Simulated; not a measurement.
Ts, 117 electrons, occupied as [Rn] 5f14 6d10 7s1.75 7p5 7d0.25 (fractional occupations, a model configuration). Method: Dirac Kohn-Sham, PBE, spin-unpolarised, spherical densities, point nucleus; open shells are shared between the two j in proportion to 2j + 1; computed with a radial shooting solver on a logarithmic mesh with Libxc functionals.

Spin-orbit splittings of the eigenvalues, e(l+1/2) - e(l-1/2), with zeta = 2 splitting/(2l+1) and mean radii in bohr:

shell  occ.  splitting (eV)  zeta (eV)  <r> j=l-1/2  <r> j=l+1/2
2p        6           14180       9455      0.02787      0.04239
3p        6            3463       2309      0.09003       0.1159
3d       10           547.1      218.8      0.09854       0.1053
4p        6            1002      667.9       0.2056       0.2523
4d       10           150.8      60.34       0.2431       0.2549
4f       14           45.02      12.86       0.2338       0.2393
5p        6           296.2      197.5       0.4183       0.5074
5d       10           39.84      15.93       0.5310       0.5558
5f       14           9.126      2.607       0.6204       0.6348
6p        6           69.28      46.18       0.8656        1.082
6d       10           6.245      2.498        1.308        1.394
7p        5           8.153      5.435        2.179        3.059
7d     0.25        0.006503   0.002601        18.49        19.16

Run time: the run behind this took 0.66 s of wall time on one thread (processor not recorded).
